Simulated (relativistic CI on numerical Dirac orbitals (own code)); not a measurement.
## Electric-dipole lines of Rn⁴²⁺

Method of calculation: Dirac-Coulomb-Breit CI, KLI orbitals optimised for each configuration, a model potential for QED, unscaled Slater integrals (own radial code, finite nucleus).

Configuration list (outside the closed core [Ar] 3d10): 4s²4p⁶4d⁸, 4s²4p⁶4d⁷4f, 4s²4p⁵4d⁹, 4s4p⁶4d⁹, 4s²4p⁵4d⁸4f, 4s4p⁶4d⁸4f, 4s²4p⁶4d⁷5s, 4s²4p⁶4d⁶4f5s, 4s²4p⁶4d⁷5p, 4s²4p⁵4d⁸5s, 4s²4p⁶4d⁷5f, 4p⁶4d⁹4f, 4s²4p⁶4d⁶5s5p, 4s4p⁶4d⁷4f5s, 4s²4p⁵4d⁸5d, 4s²4p⁶4d⁷6p, 4s4p⁶4d⁸5p, 4s²4p⁶4d⁷6f, 4p⁶4d⁹5p, 4s²4p⁵4d⁸5g, 4s²4p⁵4d⁸6s, 4s²4p⁶4d⁷7p, 4p⁶4d⁸4f5s, 4p⁶4d¹⁰, 4p⁵4d¹⁰4f, 4p⁶4d⁹5s, 4p⁵4d¹⁰5s, 4p⁵4d⁹4f5s. Double excitations out of closed p, d and f shells are left out; levels of such configurations are missing from the list, as are those of other unlisted configurations, and high levels can miss mixing partners. These lack a partner that the ground configuration has and come out too high: 4s²4p⁵4d⁸5d, 4s²4p⁵4d⁸5g, 4s²4p⁵4d⁸6s.

```tsv
λ vac (Å)	Lower	Upper	A (s⁻¹)	E lower (Ry)	E upper (Ry)
28.576	4s²4p⁶4d⁸ ¹G4 [7]	4s²4p⁵4d⁹ ¹F°3 [225]	6.61e+12	3.2901	35.1797
36.328	4s²4p⁶4d⁸ ¹D2 [2]	4s²4p⁶4d⁷4f ³P°2 [176]	3.83e+12	0.3387	25.4234
36.365	4s²4p⁶4d⁸ ¹D2 [2]	4s²4p⁶4d⁷4f ¹D°2 [175]	2.99e+12	0.3387	25.3978
36.373	4s²4p⁶4d⁸ ³F4 [1]	4s²4p⁶4d⁷4f ³D°3 [163]	5.76e+12	0.0000	25.0534
36.392	4s²4p⁶4d⁸ ³F4 [1]	4s²4p⁶4d⁷4f ³G°5 [160]	6.27e+12	0.0000	25.0406
36.412	4s²4p⁶4d⁸ ¹D2 [2]	4s²4p⁶4d⁷4f ¹F°3 [173]	5.58e+12	0.3387	25.3652
36.422	4s²4p⁶4d⁸ ³F3 [4]	4s²4p⁶4d⁷4f ³F°3 [209]	3.29e+12	2.7393	27.7589
36.444	4s²4p⁶4d⁸ ³P2 [5]	4s²4p⁶4d⁷4f ³D°2 [213]	3.56e+12	3.0957	28.1005
36.462	4s²4p⁶4d⁸ ¹D2 [2]	4s²4p⁶4d⁷4f ¹P°1 [172]	4.66e+12	0.3387	25.3309
36.470	4s²4p⁶4d⁸ ¹G4 [7]	4s²4p⁶4d⁷4f ¹H°5 [216]	6.48e+12	3.2901	28.2766
36.475	4s²4p⁶4d⁸ ³P0 [3]	4s²4p⁶4d⁷4f ¹P°1 [194]	6.60e+12	1.1302	26.1137
36.477	4s²4p⁶4d⁸ ³F4 [1]	4s²4p⁶4d⁷4f ³F°4 [159]	6.04e+12	0.0000	24.9823
36.613	4s²4p⁶4d⁸ ³F3 [4]	4s²4p⁶4d⁷4f ³D°2 [207]	3.98e+12	2.7393	27.6288
36.674	4s²4p⁶4d⁸ ³F3 [4]	4s²4p⁶4d⁷4f ³G°4 [206]	5.48e+12	2.7393	27.5872
36.688	4s²4p⁶4d⁸ ³P2 [5]	4s²4p⁶4d⁷4f ³D°3 [211]	5.22e+12	3.0957	27.9342
36.789	4s²4p⁶4d⁸ ³F2 [8]	4s²4p⁶4d⁷4f ³G°3 [222]	6.29e+12	5.7567	30.5268
36.887	4s²4p⁶4d⁸ ¹G4 [7]	4s²4p⁶4d⁷4f ¹G°4 [212]	5.38e+12	3.2901	27.9946
37.242	4s²4p⁶4d⁸ ¹G4 [7]	4s²4p⁶4d⁷4f ³F°3 [209]	2.59e+12	3.2901	27.7589
43.620	4s²4p⁶4d⁷4f ⁵I°8 [25]	4s²4p⁵4d⁸4f ⁵H7 [312]	2.08e+12	19.3363	40.2272
43.659	4s²4p⁶4d⁷4f ³I°7 [17]	4s²4p⁵4d⁸4f ³H6 [293]	2.02e+12	18.7614	39.6339
```

Terms are leading LS components. Brackets give the number of a level in order of energy, since labels repeat. The list gives strong lines, with weight on those to low levels, without lines whose two gauges differ by over a factor of 2.5, among the lowest 400 of 5120 levels, so that lines to higher ones, which can be the strongest, are missing. Levels whose partners in the same complex of configurations lie outside the list can be far off, and so can their lines. Rates are taken at the computed energies, electric ones in the length gauge.

At this charge energies of transitions that change n are usually good to better than 1 %, and those within a shell (Δn = 0) to a few per cent.

LS names give the leading component of a level, which can be under half, so a name can repeat, a term be missing and a line seem to break the LS rules.

Time and hardware: the calculation behind this took 6.5 s of wall time on one thread of Intel Xeon 6975P-C (Granite Rapids). The host was shared with other jobs, which can slow a run.
